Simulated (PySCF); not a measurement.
C2H10BN, charge -1, doublet, at the geometry of the source list (a state made from the parent by changing its charge; the spin is typed, not shown lowest) (in this run its highest filled SCF level lies above zero, so its values depend strongly on the basis, on diffuse functions most of all). Base run: PBE0/STO-3G in PySCF.

Geometry (Å):
```xyz
14

B      1.2546     0.2822     0.8169
H      1.8490    -0.7233     1.0655
H      1.7629     0.9175    -0.0549
H      1.0346     0.9301     1.7966
C     -0.1071    -1.1411    -0.8375
N     -0.2174    -0.1894     0.2580
C     -1.0385     0.9535    -0.1132
H     -1.0897    -1.4787    -1.1816
H      0.4176    -0.6633    -1.6636
H      0.4785    -1.9991    -0.5158
H     -0.6388    -0.6532     1.0585
H     -2.0408     0.6484    -0.4292
H     -0.5505     1.4822    -0.9308
H     -1.1144     1.6341     0.7313
```
Charge -1, spin multiplicity 2.
Orbitals are unrestricted.
All else is at PySCF's defaults.
Base energy -159.26909 Eh.

The base run was repeated with changes; each row names its change, and settings that it needs were set with it.

```
change                                       ΔE vs base (µEh)  SCF cycles  <S^2>
-------------------------------------------  ----------------  ----------  -----
base                                                      0.0          14  0.752
conv_tol = 1e-4                                           4.3           7  0.752
DIIS = ADIIS                                              0.0          20  0.752
conv_tol = 1e-6                                           0.1           9  0.752
level_shift = 0.5 (with mf.max_cycle = 100)               0.0          48  0.752
init_guess = 1e                                           0.0          18  0.752
solver = newton; init_guess = 1e                          0.0           -  0.752
init_guess = huckel                                       0.0          14  0.752
init_guess = vsap                                         0.0          15  0.752
init_guess = sap                                          0.0          15  0.752
init_guess = atom                                         0.0          14  0.752
diis_space = 4                                            0.0          13  0.752
conv_tol_grad = 1e-3                                      0.0          14  0.752
```

Open shells are given as the SCF converged; they aren't shown to be the lowest states, and a large step between rows can be another state.
